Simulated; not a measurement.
Cost and result for the atomization energy of CH$_{4}$ClGaSe, SMILES `[CH3][Ga]([Cl])[SeH]` (8 atoms, 7 bonds).

```xyz
8

C    -0.569    1.283    0.416
Ga    0.341   -0.357   -0.116
Cl    2.495   -0.410   -0.134
Se   -0.686   -2.335   -0.757
H    -1.652    1.167    0.376
H    -0.271    1.548    1.432
H    -0.267    2.096   -0.248
H     0.609   -2.992   -0.970
```

The species carries charge 0 and has multiplicity 1. Correlated methods include outer-core shells of Ga, Se, which these sets cover unevenly. Scalar relativity is left out up to krypton. The structure was optimised at the PBE0-D4/def2-TZVP level. It is one conformer, not always the lowest. Program: an electronic-structure code. All runs use 4 threads of an Intel Xeon Platinum 8488C on a shared host. Times are those of one run each, without the atoms' runs, and a repeat can differ threefold. Electronic energies, without spin–orbit coupling; frozen cores. CCSD(T)/CBS adds CCSD(T) − MP2 in def2-TZVPP to the MP2 limit, and its time is that of the two runs behind it. T1 = 0.011. With those shells the extrapolation isn't a true limit. HSE06 is the plane-wave form, built on full-range PBE exchange.

CCSD(T)/CBS is a level of theory with its own doubt, some kJ/mol a heavy atom from the limit and from the frozen cores, so smaller differences don't rank the functionals.

| level | functions | wall time | atomization (kcal/mol) | difference from CCSD(T)/CBS | per bond |
| --- | --- | --- | --- | --- | --- |
| BLYP-D4/def2-TZVPP | 225 | 1.3 s | 593.6 | -15.2 | -2.2 |
| revPBE-D4/def2-TZVPP | 225 | 1.4 s | 595.7 | -13.1 | -1.9 |
| PBE-D4/def2-TZVPP (with forces) | 225 | 1.7 s | 610.9 | 2.1 | 0.3 |
| BHLYP-D4/def2-TZVPP | 225 | 2.6 s | 588.1 | -20.7 | -3.0 |
| PBE0-D4/def2-TZVPP | 225 | 2.6 s | 605.5 | -3.3 | -0.5 |
| HSE06-D4/def2-TZVPP | 225 | 2.8 s | 605.8 | -3.0 | -0.4 |
| r2SCANh-D4/def2-TZVPP | 225 | 3.6 s | 607.1 | -1.7 | -0.2 |
| PBE-QIDH/def2-TZVPP | 225 | 3.9 s | 606.0 | -2.8 | -0.4 |
| CCSD(T)/def2-SVP | 116 | 5.5 s | 571.9 | -36.9 | -5.3 |
| ωB97M-V/def2-TZVPP (with forces) | 225 | 8 s | 602.6 | -6.2 | -0.9 |
| MP2/def2-QZVPP | 425 | 17 s | 611.4 | 2.6 | 0.4 |
| CCSD(T)/def2-TZVPP | 225 | 88 s | 594.8 | -14.0 | -2.0 |
| CCSD(T)/CBS(def2) | – | 100 s | 608.8 | 0.0 | 0.0 |

In def2-TZVPP, CCSD(T) changes the Hartree–Fock value by +146.9 kcal/mol (the triples alone add +9.5 kcal/mol) and MP2 changes it by +155.5 kcal/mol; breaking electron pairs costs correlation energy, which Hartree–Fock lacks. From PBE to PBE0 (25 % exact exchange), in def2-TZVPP and without D4, the atomization energy moves by −4.8 kcal/mol: exact exchange takes away binding that semilocal exchange gives to molecules. The D4 term adds +7.8 kcal/mol with B3LYP and +4.1 kcal/mol with PBE0; it sums over pairs of atoms, weighted by their polarisabilities, and B3LYP, whose exchange is more repulsive, gets the larger term.

B3LYP here is the variant with VWN-RPA as its local correlation; programs differ in this.

For some Ge, Se and Sn compounds the MP2-based and the directly extrapolated limit differ by 10 to 25 kJ/mol.
